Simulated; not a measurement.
The same ligand exchange along the group B, Al, Ga.

Isolated molecules relaxed with PBE0-D4/def2-TZVP; ΔE leaves out vibrations. CBS: MP2 limit from def2 TZ/QZ plus the TZ coupled-cluster correction, frozen cores. For Br, Ga, Se outer-core shells are correlated without core-valence functions, which leaves a few kJ/mol of doubt a bond. Scalar relativity is left out up to krypton. One conformer a species, not always the lowest.

(1) Order these by ΔE at CCSD(T)/CBS, lowest first. (An estimate is asked.)
A. `FBBr` + `C[SeH]` → `C[Se]BF` + HBr
B. `[F][GaH][Br]` + `C[SeH]` → `C[Se][GaH][F]` + HBr
C. `[F][AlH][Br]` + `C[SeH]` → `C[Se][AlH][F]` + HBr

Largest T1 diagnostic: 0.012, for `C[Se][GaH][F]`.

Results:

(1) A (+0.09 eV), B (+0.20 eV), C (+0.48 eV).

Wall-clock times of runs on species here: PBE0-D4/def2-TZVP vibrational analysis (8 runs), 3.5 s to 2.2 min each. They ran on 2 to 4 threads of AMD EPYC 7R13 (where recorded). Some shared hosts; development build.
